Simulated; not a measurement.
One start relaxed at several levels (unnamed code in def2-TZVP; correlated levels with the program's default frozen cores; the program runs unrestricted): Al2, multiplicity 5.

```xyz
2

Al     1.2522     0.0026     0.0150
Al    -1.2522    -0.0026    -0.0150
```
Charge 0, spin multiplicity 5.

MP2 started from a stationary point reached with r2SCANh/def2-TZVP; CCSD(T) started from a stationary point reached with r2SCANh/def2-TZVP. Bonds are judged by distance (1.2 times the sum of covalent radii, 1.32 for bridging hydrogen, 1.5 where pieces are held stiffly; atoms across a flat four-ring of two O, N, S or halogen bridges, and doubly bridged s-block atoms, are not joined).

The multiplicity alone is fixed; the levels may sit in different spatial states.

```
level      first stationary point  lowering from it (kcal/mol)  final structure  point group  Al–Al bonds (Å)  lowest mode (cm⁻¹)  rough cost (core-s, shared machine)
---------  ----------------------  ---------------------------  ---------------  -----------  ---------------  ------------------  -----------------------------------
r2SCANh                   minimum                          0.0       same bonds          D∞h            2.363                 462                                   20
CAM-B3LYP                 minimum                          0.0       same bonds          D∞h            2.333                 478                                   20
MP2                       minimum                          0.0       same bonds          D∞h            2.371                 455        20 (from a pre-relaxed start)
CCSD(T)                   minimum                          0.0       same bonds          D∞h            2.384                 442       100 (from a pre-relaxed start)
```

r2SCANh: At this level the state lies 29.9 kcal/mol above the end found at multiplicity 3.
r2SCANh, CAM-B3LYP: At the end point <S²> = 6.00.
CAM-B3LYP: At this level the state lies 44.2 kcal/mol above the end found at multiplicity 3.
MP2: At this level the state lies 29.8 kcal/mol above the end found at multiplicity 3.
MP2, CCSD(T): At the end point <S²> of the reference = 6.00.
CCSD(T): At this level the state lies 35.5 kcal/mol above the end found at multiplicity 3.
